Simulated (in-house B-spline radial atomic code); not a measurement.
# RPA and G0W0 on PBE0: No+

Configuration [Rn] 5f14 7s1, highest spin, mean-field start PBE0. Computed with a B-spline radial code for spherical atoms: all electrons, scalar-relativistic (spin-free one-electron X2C), finite nucleus, each spin shell either full or empty, empty states to l = 9 with an (l + 1/2)⁻⁴ tail; G0W0 by contour deformation at full frequency.

Without the two-electron picture change, the correlation of inner shells comes somewhat too large for so heavy an element.

RPA overbinds a lone outer s electron by self-correlation, and G0W0 tends to as well.

Command:
```bash
python run_gw.py task.json out
```
Settings (radii: box in bohr, nucleus in fm):
```
Z                        102
electrons                101
configuration            [Rn] 5f14 7s1
hamiltonian              x2c
method                   pbe0
lmax                     9
rms_radius               5.89892
spin_polarised           True
box_radius               23.78
intervals                69
ion_configuration        [Rn] 5f14
```

Time taken, with all properties: 36 s on 1 thread of Arm Neoverse N1 (shared host).

Energies (hartree):

```json
{"term": "mean-field total", "value": "-36599.46589"}
{"term": "Hartree-Fock functional on these orbitals", "value": "-36588.79402"}
{"term": "direct second order", "value": "-11.357"}
{"term": "second-order exchange", "value": "2.7191"}
{"term": "SOSEX correction", "value": "2.5229"}
```

Problem. What is the RPA correlation energy, and what remains with SOSEX?

Solution. RPA gives -9.7348 hartree (-2.62 eV per electron); RPA + SOSEX gives -7.2119, and the second-order doubles -8.6381 hartree (no singles). SOSEX takes back 26 % of the RPA value.

Quasi-particle levels (eV):

| level | occupied | mean field | Σx - vxc | Σc | QP weight | G0W0 |
| --- | --- | --- | --- | --- | --- | --- |
| 7s up | yes | -10.613 | -1.29 | ? | ? | ? |
| 7s down | no | -8.214 | 3.41 | -1.89 | 0.915 | -6.697 |

G0W0 = mean field + (Σx - vxc) + Σc, with Σc (partial-wave tail included) taken at the quasi-particle energy. Only the outer levels were computed. Levels of low weight are left out.

Problem. Where does G0W0 put 7s up?

Solution. At -13.147 eV, with Σc = -1.24 eV and a quasi-particle weight of 0.940. The tabulated removal energy is 12.93 ± 0.04 eV (NIST, tabulated theory); the calculation leaves out spin-orbit coupling, Breit and QED terms, and what these don't explain is the method's own error.

Problem. What does it cost to remove one electron (to [Rn] 5f14) by differences of total energies, each species on its own start (correlation terms add to the Hartree-Fock functional)?

Solution. PBE0 12.778 eV, Hartree-Fock functional 11.700 eV, + RPA 13.088 eV, + RPA + SOSEX 12.642 eV, + second order 13.834 eV. Tabulated: 12.93 ± 0.04 eV (NIST, tabulated theory); the calculation leaves out spin-orbit coupling, Breit and QED terms, and what these don't explain is the method's own error.
